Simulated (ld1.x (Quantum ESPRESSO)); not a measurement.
## PBE ultrasoft dataset for Th, scalar-relativistic all-electron reference.

Th (Z = 90), ultrasoft, made with ld1.x (Quantum ESPRESSO) 7.5 (PBE, scalar-relativistic). Core [Xe] 4f14, reference 5d10 5f0 6s2 6p6 6d2 7s2 7p0. Waves: 6s (bound): rcut 2.30, rcutus 2.45 bohr; 7s (bound): rcut 2.30, rcutus 2.45 bohr; 6p (bound): rcut 2.45, rcutus 3.40 bohr; 7p (bound, empty): rcut 2.45, rcutus 3.40 bohr; 5d (bound): rcut 1.45, rcutus 1.55 bohr; 6d (bound): rcut 1.45, rcutus 1.55 bohr; 5f (bound, empty): rcut 1.45, rcutus 1.75 bohr; 5f channel at 1.5 Ry: rcut 1.45, rcutus 1.75 bohr. Local part: all-electron potential smoothed inside 3.05 bohr (lloc = -1). Core correction: a·sin(br)/r model core, default radius (core density twice the valence density). Augmentation charge: PSQ, radius 1.05 bohr.

All-electron outer shells of the reference configuration (PBE, scalar-relativistic, ld1.x):

| shell | level (eV) | outermost node (bohr) | outermost maximum (bohr) |
| --- | --- | --- | --- |
| 5s | -283.27 | 0.39 | 0.66 |
| 5p | -190.57 | 0.42 | 0.73 |
| 5d | -90.90 | 0.44 | 0.83 |
| 6s | -45.89 | 0.81 | 1.42 |
| 6p | -23.33 | 0.93 | 1.67 |
| 7s | -4.41 | 1.82 | 3.53 |
| 5f | -3.80 | 0.46 | 1.15 |
| 6d | -3.08 | 1.13 | 2.43 |
| 7p | -1.25 | 2.27 | 4.89 |

(1) Does this generation succeed?

Answers

(1) No. ld1.x (Quantum ESPRESSO) 7.5 stopped with "chargeps: negative rho": the spherical valence density built from the smooth waves and the augmentation charge turned negative at some radius.

Timing: the calculation behind this lasted 0.21 s of wall time on one thread (processor not recorded).
